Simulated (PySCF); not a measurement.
## A search over the determinants of BAt

Unrestricted PBE0; basis B def2-SVPD, At def2-SVPD with ECP60; scalar-relativistic core potentials; PySCF 2.14. Outer shells of the fragments: B 2s2 2p1; At 5d10 6s2 6p5.

Followed along the bond (rough minima from three points):

| 2Ms+1 | unpaired | ⟨S²⟩ at the start | R at minimum (Å) | Te (eV) |
| --- | --- | --- | --- | --- |
| 1 | none | 0.00 | 2.24 | 0.00 |
| 3 | σ ↑, π ↑ | 2.01 | 2.18 | 1.64 |

Solutions found at the starting distance of 2.240 Å, counted from the lowest of them; the search is not exhaustive and high or unbound solutions are not listed, so other states can lie among these:

| 2Ms+1 | unpaired | term | E (eV) | ⟨S²⟩ | ⟨Lz²⟩ | μ (D) |
| --- | --- | --- | --- | --- | --- | --- |
| 1 | none | ¹Σ⁺ | 0.00 | 0.00 | 0.00 | 1.49 |
| 3 | σ ↑, π ↑ | ³Π | 1.66 | 2.01 | 1.01 | 0.61 |
| 1 | σ ↑, π ↓ | mixed | 2.33 | 1.02 | 1.01 | 1.12 |
| 3 | π ↑↑ | mixed | 3.96 | 2.01 | 2.01 | 4.26 |
| 3 | π ↑↑ | mixed | 4.18 | 2.01 | 2.01 | 4.18 |
| 1 | π ↑↓ | mixed | 4.21 | 1.01 | 2.01 | 4.16 |
| 3 | σ ↑↑ | ³Σ⁺ | 4.55 | 2.01 | 0.00 | -2.76 |
| 1 | π ↑↓ | mixed | 5.61 | 1.01 | 2.01 | 0.58 |
| 3 | σ ↑, π ↑ | ³Π | 6.26 | 2.00 | 1.01 | 0.25 |
| 1 | σ ↑, π ↑↓↓ | mixed | 6.43 | 2.01 | 3.01 | 4.36 |

A term symbol is given only where ⟨S²⟩ and ⟨Lz²⟩ are close to those of a pure state; real π, δ and φ orbitals otherwise mix terms. A positive dipole means B(−)At(+).

Spin–orbit coupling is left out, which matters for elements this heavy, above all for dissociation energies. Counting both spins, an empty level lies below a filled one in some of these solutions, because spin and occupation are held.

Timing: the PySCF run behind this (2 atoms in its input) took 8.6 s of wall time on one thread of Arm Neoverse V1. The host was shared, so the time is rough.
